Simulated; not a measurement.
Calculated with an electronic-structure code (gas phase, PBE0-D4/def2-TZVP geometries, no zero-point term in ΔE). CBS: MP2 limit from def2 TZ/QZ plus the TZ coupled-cluster correction, frozen cores. DFT in def2-TZVPP. HSE06 is defined as in plane-wave codes. def2 core potentials past Kr. For I outer-core shells are correlated without core-valence functions, which leaves a few kJ/mol of doubt a bond. Each species was taken in one conformer, which may not be the lowest.

`CB(Cl)CF` + HI → `FCI` + `CBCl`  (substitution at a C–B bond)

```
             level  ΔE (kcal/mol)
          HSE06-D4           13.2
            B2PLYP           12.2
              BLYP           10.4
RPA@PBE/def2-TZVPP           12.3
     CCSD/def2-SVP           17.3
   CCSD/def2-TZVPP           13.8
CCSD(T)/def2-TZVPP           13.2
    CCSD/CBS(def2)           12.9
```

Problem. What does CCSD(T)/CBS give? (An estimate is asked.)

Solution. Computed: +12.3 kcal/mol. The listed levels differ from it by 0.9, -0.1, -1.9, 0.0, 5.0, 1.5, 0.9, 0.6 kcal/mol.

Largest T1 diagnostic among the species: 0.011.

From PBE to PBE0 (25 % exact exchange), in def2-TZVPP and without D4, ΔE moves by +1.4 kcal/mol. Leaving LDA and LC-ωPBE aside and taking each functional with its dispersion term where it has one, the values, not all of them listed here, spread over 3.5 kcal/mol, from BLYP-D4 to B97M-V. LDA lies +3.2 kcal/mol from PBE without D4. At CCSD(T), def2-SVP lies +4.5 kcal/mol from the extrapolated value and def2-TZVPP +0.9 kcal/mol.

CCSD(T)/CBS has its own doubt, a few kJ/mol and more with outer-core shells, so smaller differences from it don't rank the levels.

Wall times of runs on species here (2 to 10 atoms): CCSD(T)/def2-SVP single point (4 runs), 0.35 to 5.5 s each on 2 to 4 threads; LC-wPBE/def2-TZVPP single point, 1.9 s on 4 threads; B97M-V/def2-TZVPP single point (4 runs), 0.9 to 5.5 s each on 2 to 4 threads; PBE0-D4/def2-TZVP vibrational analysis (4 runs), 3.6 s to 1.8 min each on 2 to 4 threads. The processor was Intel Xeon Platinum 8488C (where recorded). Some hosts were shared, and the program was a development build.
